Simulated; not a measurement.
All values below come from r2SCAN0/cc-pVTZ // PBE0-D3(BJ)/def2-TZVP.

Input:
```yaml
crystal:
  periodic: [false, false, false]
  atoms:
    - { symbol: C, position_ang: [0.544267, 0.285795, -0.245439] }
    - { symbol: O, position_ang: [-0.674742, 0.278985, 0.275177] }
    - { symbol: H, position_ang: [1.396279, -0.249455, 0.17725] }
    - { symbol: H, position_ang: [-1.265804, -0.315323, -0.206989] }
basis:
  gaussian: { orbitals: cc-pVTZ }
hamiltonian:
  xc: r2scan0
magnetization:
  spin_polarized: true
  initial_magnetization: 2
```

Output:

```
WARN dft: RAYON_NUM_THREADS=2 ignored (pool sized by the plan → 2); use --threads N
Functional definition: r2SCAN0
460 factors; their error is unknown
mean field evaluation 1: about -3109.7697 eV, gradient 2.3e1 eV
mean field evaluation 2: about -3109.7579 eV, gradient 2.5e1 eV
mean field evaluation 4: about -3111.7643 eV, gradient 1.2e0 eV
mean field evaluation 8: about -3111.7783 eV, gradient 3.0e-2 eV
mean field evaluation 16: about -3111.7760 eV, gradient 7.4e-5 eV
mean field -3111.77602218 eV, -114.3556595775 hartree, gradient 7.4e-5 eV, S^2 2.007795; 0 other end points of the search recorded, 0 dependent functions left out
reference -3111.77602861 eV, -114.3556598140 hartree; 9, 7 occupied and 79, 81 virtual orbitals, 460 factors
Total energy: -3111.77602861 eV, -114.3556598140 hartree
```
